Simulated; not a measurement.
The structure below was handed to an optimiser as a first guess. In2Cl4, start arrangement: two monomers face to face.

```xyz
6

In     0.0000     0.0000    -1.9200
In     0.0000     0.0000     1.9200
Cl     2.4400     0.0000    -1.9200
Cl    -2.4400     0.0000    -1.9200
Cl     0.0000     2.4400     1.9200
Cl     0.0000    -2.4400     1.9200
```
Charge 0, spin multiplicity 1.

The numbers are results of B3LYP (VWN5)-D3(BJ)/def2-TZVP with def2 ECPs, restricted, not measurements.

After 10 energy evaluations the energy has fallen by 59.9 kcal/mol and the atoms rearrange to a network that is three-dimensional, 5 bonds (4 Cl with 1 neighbour, 2 In with 3 neighbours), SMILES [Cl][In]([Cl])[In]([Cl])[Cl]. Against the start: Newly counted as bonds: In1–In2 (3.84 → 2.76 Å). The end point (D2d): very flat minimum (lowest mode 14 cm⁻¹; its symmetry is not resolved).

Final geometry:
```xyz
6

In     0.0000     0.0000    -1.3819
In     0.0000     0.0000     1.3819
Cl     1.9674     0.0000    -2.6487
Cl    -1.9674     0.0000    -2.6487
Cl     0.0000     1.9674     2.6487
Cl     0.0000    -1.9674     2.6487
```

Spin–orbit coupling is left out, which matters for heavy atoms. Bonds are judged by distance (1.2 times the sum of covalent radii, 1.32 for bridging hydrogen, 1.5 where pieces are held stiffly; atoms across a flat four-ring of two O, N, S or halogen bridges, and doubly bridged s-block atoms, are not joined).
